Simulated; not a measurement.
Values are calculated unless marked as measured or tabulated.
All-electron atom: Al4+ in [He] 2s1.5 2p5 3p0.5 (fractional occupations, a model configuration). Code: a radial shooting solver on a logarithmic mesh with Libxc functionals. Model: scalar-relativistic Kohn-Sham, LDA (Slater exchange, Perdew-Wang correlation), spin-polarised, spherical densities, finite nucleus; open shells are filled with parallel spins first; Fermi nuclear charge, rms radius 3.061 fm.

Normalised radial functions P(r) = r R(r), r in bohr:

| r | 1s down | 3p up |
|---|---|---|
| 0.009822 | 0.7900 | 0.0027 |
| 0.01239 | 0.9627 | 0.0042 |
| 0.01575 | 1.1704 | 0.0066 |
| 0.01986 | 1.3981 | 0.0103 |
| 0.02504 | 1.6472 | 0.0158 |
| 0.03158 | 1.9074 | 0.0240 |
| 0.04015 | 2.1696 | 0.0367 |
| 0.05063 | 2.3896 | 0.0545 |
| 0.06386 | 2.5431 | 0.0797 |
| 0.08118 | 2.5920 | 0.1156 |
| 0.1024 | 2.4992 | 0.1614 |
| 0.1291 | 2.2524 | 0.2182 |
| 0.1628 | 1.8661 | 0.2833 |
| 0.207 | 1.3751 | 0.3518 |
| 0.261 | 0.8958 | 0.4051 |
| 0.3292 | 0.4955 | 0.4253 |
| 0.4151 | 0.2235 | 0.3883 |
| 0.5278 | 0.0751 | 0.2678 |
| 0.6656 | 0.0190 | 0.0643 |
| 0.8394 | 0.0032 | -0.2063 |
| 1.059 | 0.0003 | -0.4930 |
| 1.346 | 0.0000 | -0.7236 |
| 1.697 | 0.0000 | -0.8034 |
| 2.14 | 0.0000 | -0.7077 |
| 2.721 | 0.0000 | -0.4753 |
| 3.431 | 0.0000 | -0.2386 |
| 4.327 | 0.0000 | -0.0834 |
| 5.457 | 0.0000 | -0.0187 |

1s down: eigenvalue -1595.4 eV, 0 radial nodes, <r> = 0.120 bohr, 90 % of the charge inside 0.215 bohr. 3p up: eigenvalue -44.068 eV, 1 radial node at r = 0.706 bohr, <r> = 1.87 bohr, 90 % of the charge inside 2.79 bohr.

Time and hardware: the calculation behind this took 0.08 s (wall time) on one thread (processor not recorded).
